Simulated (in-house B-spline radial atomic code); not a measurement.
Ionisation energies with and without relativity, with size and susceptibility from the Dirac run. Dirac energy differences include first-order Breit, QED and recoil terms. NIST's values go from ground level to ground level; the uncertainty of those that are theory runs from under 0.1 % in few-electron ions to several per cent in heavy many-electron ones. Computed with a B-spline radial code for spherical atoms: non-relativistic Hartree-Fock and Dirac-Hartree-Fock, averages of the configuration (point nuclei without relativity, finite nuclei with it).

For ions that NIST doesn't list, the configuration is carried over from the isoelectronic series.

| ion | configuration | configuration after | ionisation non-relativistic (eV) | ionisation Dirac Breit and QED (eV) | tabulated value (eV) | tabulated kind | radius at density 0.001 (bohr) | diamagnetic susceptibility (10⁻⁶ cm³/mol) |
| --- | --- | --- | --- | --- | --- | --- | --- | --- |
| N3+ | [He] 2s2 | [He] 2s1 | 74.98 | 75.02 | 77.4735 | measured | 2.421 | -2.4047 |
| P3+ | [Ne] 3s2 | [Ne] 3s1 | ? | ? | ? | measured | ? | ? |
| As3+ | [Ar] 3d10 4s2 | [Ar] 3d10 4s1 | 47.17 | 47.84 | 50.15 | measured | 3.19 | -13.07 |
| Sb3+ | [Kr] 4d10 5s2 | [Kr] 4d10 5s1 | 40.15 | 41.62 | 43.804 | measured | 3.495 | -23.979 |
| Bi3+ | [Xe] 4f14 5d10 6s2 | [Xe] 4f14 5d10 6s1 | ? | ? | ? | measured | ? | ? |
| Mc3+ | [Rn] 5f14 6d10 7s2 | [Rn] 5f14 6d10 7s1 | 34.12 | 46.52 | - | - | 3.513 | -45.063 |

Question: Fill in the row of P3+.

Answer: ionisation non-relativistic (eV): 49.69; ionisation Dirac Breit and QED (eV): 49.80; tabulated value (eV): 51.44387; radius at density 0.001 (bohr): 3.102; diamagnetic susceptibility (10⁻⁶ cm³/mol): -7.053.

Question: Fill in the row of Bi3+.

Answer: ionisation non-relativistic (eV): 37.78; ionisation Dirac Breit and QED (eV): 42.56; tabulated value (eV): 45.37; radius at density 0.001 (bohr): 3.501; diamagnetic susceptibility (10⁻⁶ cm³/mol): -32.711.

Cost: 24 timed runs behind this needed 0.02 to 2.7 s of wall time each (median 0.24 s), on one thread (processor not recorded).
